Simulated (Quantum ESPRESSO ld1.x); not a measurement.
The rhodium ion Rh+, 44 electrons, occupied as [Kr] 4d8 (the NIST ground configuration).

Calculated with ld1.x of Quantum ESPRESSO 7.5: scalar-relativistic Kohn-Sham, revPBE, spin-unpolarised, spherical densities, point nucleus.

Energy parts (eV):
total: -130181.0
kinetic: 134824.6
electron-nucleus: -313893.1
Hartree: 52658.2
exchange-correlation: -3770.7

Orbitals (lengths in bohr, moments of r in powers of bohr; <r^-3> diverges for s and p1/2; r(max) is where P^2 peaks; r(90%) holds 90 % of the orbital's charge):
1s: occ. 2; eigenvalue (eV) -23047.5; r(90%) 0.0585; <r^2> 0.001438; r(max) 0.02117
2s: occ. 2; eigenvalue (eV) -3347.70; r(90%) 0.219; <r^2> 0.02374; r(max) 0.1198
2p: occ. 6; eigenvalue (eV) -3000.63; r(90%) 0.201; <r^2> 0.01869; <r^-3> 3245; r(max) 0.09577
3s: occ. 2; eigenvalue (eV) -604.439; r(90%) 0.576; <r^2> 0.1746; r(max) 0.3514
3p: occ. 6; eigenvalue (eV) -490.348; r(90%) 0.588; <r^2> 0.1771; <r^-3> 564.7; r(max) 0.3447
3d: occ. 10; eigenvalue (eV) -308.055; r(90%) 0.588; <r^2> 0.1639; <r^-3> 76.51; r(max) 0.2915
4s: occ. 2; eigenvalue (eV) -90.0901; r(90%) 1.43; <r^2> 1.092; r(max) 0.8821
4p: occ. 6; eigenvalue (eV) -58.0580; r(90%) 1.61; <r^2> 1.346; <r^-3> 88.05; r(max) 0.9454
4d: occ. 8; eigenvalue (eV) -13.4928; r(90%) 2.49; <r^2> 2.921; <r^-3> 6.402; r(max) 1.147
5s: occ. 0; eigenvalue (eV) -10.6369; r(90%) 4.46; <r^2> 10.25; r(max) 2.516
5p: occ. 0; eigenvalue (eV) -6.1406; r(90%) 5.89; <r^2> 17.71; <r^-3> 4.894; r(max) 3.282

The highest occupied level is 4d at -13.493 eV. Summed over all electrons, <r^2> = 36.84 bohr^2, which gives a Langevin (diamagnetic) susceptibility term of -29.2 x 10^-6 cm^3/mol. For comparison, the ionisation energy in NIST's Atomic Spectra Database is 18.080 eV (semi-empirical). In exact Kohn-Sham theory the highest level is minus the ionisation energy, but local and semilocal functionals leave it too shallow, through self-interaction and a potential that decays too fast; potentials with the right tail come closer. The density falls to 0.001 e/bohr^3 at r = 3.74 bohr.

Beside tabulated values, note that spin-unpolarised runs miss the spin-polarisation part of the exchange energy of open shells.

Timing: the run behind this took 0.73 s of wall time on one thread (processor not recorded).
